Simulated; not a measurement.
Reactions of CH$_{3}$F$_{3}$Si, SMILES `C[Si](F)(F)F`.

Gas-phase electronic energies from the program, PBE0-D4/def2-TZVP geometries. CCSD(T)/CBS adds triple-zeta CCSD(T) − MP2 to the extrapolated MP2 energy (def2 sets, frozen cores). This one scheme is used for every species. Double bonds are as drawn, so ΔE can hold a change between cis and trans. DFT in def2-TZVPP. B3LYP here is the variant with VWN-RPA as its local correlation; programs differ in this. For Ge outer-core shells are correlated without core-valence functions, which leaves a few kJ/mol of doubt a bond. Scalar relativity is left out up to krypton. Each species was taken in one conformer, which may not be the lowest.

```csv
reaction,B3LYP-D4 (eV),CCSD(T)/CBS(def2) (eV)
`C[Si](F)(F)F` + `[OH][AlH2]` → `C[Si](F)(F)[O][AlH2]` + H–F,0.13,0.11
`C[Si](F)(F)F` → `CF` + `F[Si]F`,4.09,4.33
`C[Si](F)(F)F` + `N=C=O` → `C[Si](F)(F)N=C=O` + H–F,0.53,0.52
`C[Si](F)(F)F` + `C/C=[N]\[GeH3]` → `F[Si](F)(F)[GeH3]` + `C/C=N/C`,0.55,0.63
```

Largest T1 diagnostic: 0.018, for `N=C=O`.

Wall times of runs on species here (2 to 11 atoms): PBE0-D4/def2-TZVPP single point (11 runs), 0.15 to 4.4 s each; CCSD(T)/def2-TZVPP single point (11 runs), 0.25 s to 6.5 min each. They ran on 2 to 4 threads of AMD EPYC 9R45 or Arm Neoverse V1 (where recorded). Some hosts were shared with other jobs. The program was a development build.
